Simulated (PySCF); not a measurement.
Isomers C$_{9}$H$_{12}$N$_{2}$:

A. SMILES C=Cc1ccnnc1C(C)C
B. `C=CCn1nccc1C1CC1`
C. `N#C[C@H]1C=C(C)C=C1N(C)C`

Spectrum 1. ¹³C{¹H} NMR (computed): δ 161.1 (C), 157.2 (C), 120.0 (C), 114.4 (CH), 108.0 (CH), 42.1 (CH3), 39.5 (CH), 18.6 (CH3).

Spectrum 2. ¹³C{¹H} NMR (computed): δ 169.0 (C), 154.3 (CH), 143.5 (CH), 138.4 (C), 129.6 (CH2), 127.0 (CH), 35.6 (CH), 24.6 (CH3).

Spectrum 3. ¹³C{¹H} NMR (computed): δ 151.1 (C), 142.3 (CH), 141.9 (CH), 122.6 (CH2), 103.5 (CH), 55.9 (CH2), 14.8 (CH2), 11.0 (CH).

Method: coordinates at the GFN2-xTB level, NMR shieldings at PBE0/pcSseg-1/GIAO, in PySCF (no relativistic terms, averaged over atoms made equivalent by symmetry, fast rotation or ring inversion, one conformer, isolated molecule).

Shifts are taken against calculated references (same method and geometry level): ¹³C (σref 186.93) against TMS. Shifts are as computed. Against solution values, carbons near 30 ppm lie about +3 ppm off and those near 130 ppm about +5 ppm. Of 1211 compounds with measured shifts, 218 miss one by over three times the rms of a fit or turn the order of signals round; such compounds aren't used in these exercises.

Problem. Which spectrum belongs to which compound?

Solution. 1–C, 2–A, 3–B.

- Spectrum 1 (C): 8 ¹³C signals; δC 161.1 is an alkene carbon bearing nitrogen; δC 157.2 is a fully substituted alkene carbon.
- Spectrum 2 (A): 8 ¹³C signals; δC 154.3 is an aromatic CH next to a ring nitrogen; δC 143.5 is an alkene CH.
- Spectrum 3 (B): 8 ¹³C signals; δC 142.3 is an alkene CH; δC 141.9 is an aromatic CH next to a ring nitrogen.

Timing: 3 timed runs behind this (PBE0/pcSseg-1 NMR shielding; inputs of 23 atoms) needed 57 s to 3.4 min of wall time each, on one thread of Arm Neoverse V1 (where recorded). Some hosts were shared with other jobs.
